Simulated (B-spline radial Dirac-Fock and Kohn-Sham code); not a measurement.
## Electron momentum distribution of Fm⁴⁴⁺: Compton profiles

System: the Fm⁴⁴⁺ ion, [Kr] 4d10 4f10.

Method: the impulse approximation on Dirac-Fock densities. Computed with a radial atomic solver. pz is in atomic units of momentum; subshell profiles are per electron, for a selection of subshells; open shells are spread over both j values by their weights.

```
 pz   J total   J 3p1/2   J 3d5/2   J 4f7/2
  0     2.101    0.0297    0.0226    0.0376
0.8     2.094    0.0297    0.0226    0.0376
  1     2.090    0.0297    0.0226    0.0376
1.2     2.085    0.0297    0.0226    0.0376
1.4     2.079    0.0297    0.0226    0.0376
1.6     2.072    0.0297    0.0226    0.0376
1.8     2.064    0.0297    0.0226    0.0376
  2     2.055    0.0297    0.0226    0.0376
2.5     2.028    0.0296    0.0226    0.0376
  3     1.994    0.0296    0.0226    0.0376
  4     1.904    0.0294    0.0226    0.0375
  5     1.787    0.0291    0.0225    0.0372
  7     1.492    0.0277    0.0224    0.0352
 10     1.039    0.0237    0.0215    0.0271
 15    0.5662    0.0140    0.0175    0.0114
 20    0.3392   0.00623    0.0119   0.00373
 30    0.1433   0.00128   0.00385  0.000369
 40   0.07069   0.00106   0.00107  4.43e-05
 60   0.02374  0.000653  9.48e-05  1.31e-06
100  0.005930  0.000119  2.11e-06    < 1e-6
```

J(0) = 2.101. The 4d5/2 subshell gives the largest part, 14 %.

Mean momentum ⟨p⟩ by subshell (a.u.): 1s1/2 132, 2s1/2 46.8, 2p1/2 60.3, 2p3/2 45.7, 3s1/2 22.9, 3p1/2 27.2, 3p3/2 22.8, 3d3/2 27.4, 3d5/2 26.2, 4s1/2 12.7, 4p1/2 14.3, 4p3/2 12.7, 4d3/2 14.4, 4d5/2 13.9, 4f5/2 15.6, 4f7/2 15.3.
